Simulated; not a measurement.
Valence configurations of the bohrium ion Bh+ (all share [Rn]). Calculated with a radial shooting solver on a logarithmic mesh with Libxc functionals: scalar-relativistic Kohn-Sham, PBE, spin-polarised, spherical densities, point nucleus; open shells are filled with parallel spins first (spin-orbit coupling, left out, can overturn this in heavy ions). Energies are relative to 5f14 6d4 7s2; eigenvalues in eV for spin up.

\begin{tabular}{lrrrrrr}
valence & E (eV) & moment (Bohr magnetons) & e(5f) & e(6d) & e(7p) & e(7s) \\ \hline
5f14 6d4 7s2 & 0.000 & 4 & -45.712 & -13.876 & - & -15.787 \\
5f14 6d6 & 4.902 & 4 & -42.438 & -11.902 & - & - \\
5f14 6d4 7s1 7p1 & 6.018 & 6 & -47.584 & -15.661 & -8.521 & -17.369 \\
5f14 6d3 7s2 7p1 & 7.132 & 4 & -49.593 & -16.502 & -8.733 & -17.752 \\
5f13.5 6d4.5 7s2 & 16.229 & 5 & -48.811 & -14.584 & - & -16.089 \\
5f13 6d5 7s2 & 33.441 & 6 & -51.917 & -15.279 & - & -16.372 \\
5f13 6d4 7s2 7p1 & 41.870 & 6 & -55.922 & -18.048 & -8.920 & -18.403 \\
5f12.5 6d4.5 7s2 7p1 & 60.707 & 7 & -59.096 & -18.801 & -9.002 & -18.700 \\
5f12 6d6 7s2 & 73.979 & 6 & -58.310 & -16.341 & - & -16.659 \\
5f11.5 6d4.5 7s2 7p2 & 113.22 & 9 & -69.607 & -23.100 & -10.443 & -21.220 \\
\end{tabular}

NIST lists [Rn] 5f14 6d4 7s2 as the ground configuration; this level of theory agrees among the configurations tried. The energies are those of spherical high-spin densities, not of single terms.

Cost: 10 timed runs behind this took 0.51 to 0.54 s of wall time each (median 0.53 s), on one thread (processor not recorded).
